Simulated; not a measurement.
All-electron atom: Be III in 2p2 (not the ground configuration).

All-electron calculation, scalar-relativistic Kohn-Sham, PBE, spin-unpolarised, spherical densities, point nucleus. Program: a radial shooting solver on a logarithmic mesh with Libxc functionals.

Energy parts (eV):
total: -90.875
kinetic: 89.887
electron-nucleus: -197.728
Hartree: 35.497
exchange-correlation: -18.530

Orbitals (lengths in bohr, moments of r in powers of bohr; r(max) is where P^2 peaks):
orbital,occ.,eigenvalue (eV),r(max),<r^4>
1s,0,-182.7816,0.2559,0.09779
2p,2,-30.3415,1.085,11.14

The highest occupied level is 2p at -30.341 eV. The configuration is held as typed, so some empty levels lie below it. Summed over all electrons, <r^2> = 4.757 bohr^2, which gives a Langevin (diamagnetic) susceptibility term of -3.77 x 10^-6 cm^3/mol.

Timing: the calculation behind this needed 0.04 s of wall time on one thread (processor not recorded).
